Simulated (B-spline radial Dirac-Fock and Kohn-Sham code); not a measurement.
**X-ray scattering factor of Db⁷⁶⁺**

System: Db⁷⁶⁺, [Ar] 3d10 4s1 (predicted ground configuration).

These are calculated numbers from an atomic code on a B-spline grid; the model is configuration-average Dirac-Fock orbitals. f₀ is the Fourier transform of the spherical electron density, S the Waller-Hartree incoherent function, and s = sin θ/λ.

| s (Å⁻¹) | f₀ | S |
| --- | --- | --- |
| 0 | 29.000 | 0.000 |
| 0.05 | 28.993 | 0.007 |
| 0.1 | 28.973 | 0.027 |
| 0.15 | 28.939 | 0.062 |
| 0.2 | 28.892 | 0.109 |
| 0.25 | 28.832 | 0.170 |
| 0.3 | 28.758 | 0.244 |
| 0.35 | 28.672 | 0.330 |
| 0.4 | 28.573 | 0.428 |
| 0.45 | 28.461 | 0.538 |
| 0.5 | 28.337 | 0.659 |
| 0.6 | 28.053 | 0.932 |
| 0.7 | 27.723 | 1.242 |
| 0.8 | 27.351 | 1.584 |
| 0.9 | 26.938 | 1.954 |
| 1 | 26.490 | 2.347 |
| 1.1 | 26.008 | 2.758 |
| 1.2 | 25.496 | 3.184 |
| 1.4 | 24.400 | 4.065 |
| 1.6 | 23.229 | 4.970 |
| 1.8 | 22.011 | 5.884 |
| 2 | 20.772 | 6.797 |
| 2.5 | 17.717 | 9.022 |
| 3 | 14.914 | 11.087 |
| 3.5 | 12.499 | 12.930 |
| 4 | 10.518 | 14.550 |
| 5 | 7.768 | 17.266 |
| 6 | 6.229 | 19.439 |

f₀ starts at the number of electrons, 29, and has fallen to half at s ≈ 3.09 Å⁻¹. The sum of ⟨r²⟩ over the electrons is 0.3669 bohr².
